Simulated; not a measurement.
Hs IV, 105 electrons, occupied as [Rn] 5f14 6d4 7f1 (not the ground configuration).

Method: scalar-relativistic Kohn-Sham, PBE, spin-polarised, spherical densities, finite nucleus; open shells are filled with parallel spins first (spin-orbit coupling, left out, can overturn this in heavy ions); Fermi nuclear charge, rms radius 5.97 fm (estimated from 0.836 A^(1/3) + 0.57 fm); computed with a radial shooting solver on a logarithmic mesh with Libxc functionals.

Energy parts (eV):
part                       energy
total                 -1157085.79
kinetic                1486058.60
electron-nucleus      -3039146.19
Hartree                 413286.93
exchange-correlation    -17285.12

Orbitals (lengths in bohr, moments of r in powers of bohr):
| orbital | occ. | eigenvalue (eV) | <r> | <r^2> |
|---|---|---|---|---|
| 1s up | 1 | -174163.3 | 0.01051 | 0.0001598 |
| 1s down | 1 | -174163.3 | 0.01051 | 0.0001598 |
| 2s up | 1 | -34855.45 | 0.04408 | 0.002334 |
| 2s down | 1 | -34855.32 | 0.04408 | 0.002334 |
| 2p up | 3 | -26866.51 | 0.04359 | 0.002340 |
| 2p down | 3 | -26866.39 | 0.04359 | 0.002340 |
| 3s up | 1 | -9268.107 | 0.1147 | 0.01511 |
| 3s down | 1 | -9268.061 | 0.1147 | 0.01511 |
| 3p up | 3 | -7123.999 | 0.1231 | 0.01764 |
| 3p down | 3 | -7123.952 | 0.1231 | 0.01764 |
| 3d up | 5 | -5717.497 | 0.1133 | 0.01498 |
| 3d down | 5 | -5717.406 | 0.1133 | 0.01498 |
| 4s up | 1 | -2613.735 | 0.2449 | 0.06771 |
| 4s down | 1 | -2613.628 | 0.2449 | 0.06771 |
| 4p up | 3 | -1918.708 | 0.2720 | 0.08396 |
| 4p down | 3 | -1918.614 | 0.2720 | 0.08395 |
| 4d up | 5 | -1382.894 | 0.2808 | 0.09054 |
| 4d down | 5 | -1382.780 | 0.2808 | 0.09053 |
| 4f up | 7 | -870.1603 | 0.2679 | 0.08286 |
| 4f down | 7 | -870.0512 | 0.2679 | 0.08286 |
| 5s up | 1 | -676.2654 | 0.4875 | 0.2656 |
| 5s down | 1 | -675.9991 | 0.4875 | 0.2657 |
| 5p up | 3 | -447.8129 | 0.5601 | 0.3519 |
| 5p down | 3 | -447.5854 | 0.5601 | 0.3520 |
| 5d up | 5 | -256.5915 | 0.6368 | 0.4596 |
| 5d down | 5 | -256.3714 | 0.6365 | 0.4590 |
| 5f up | 7 | -81.3409 | 0.8011 | 0.7535 |
| 5f down | 7 | -80.7822 | 0.7952 | 0.7405 |
| 6s up | 1 | -143.1692 | 1.025 | 1.171 |
| 6s down | 1 | -141.9615 | 1.019 | 1.156 |
| 6p up | 3 | -85.5948 | 1.279 | 1.830 |
| 6p down | 3 | -83.2552 | 1.268 | 1.797 |
| 6d up | 4 | -40.8503 | 1.759 | 3.492 |
| 6d down | 0 | -37.6681 | 1.761 | 3.514 |
| 7f up | 1 | -8.8182 | 6.862 | 53.00 |

The highest occupied level is 7f up at -8.818 eV. The configuration is held as typed, so some empty levels lie below it. The density falls to 0.001 e/bohr^3 at r = 3.47 bohr. The electron density at the nucleus is 2.821e+07 e/bohr^3 (large components only).

Cost: the run behind this needed 0.42 s on one thread (processor not recorded).
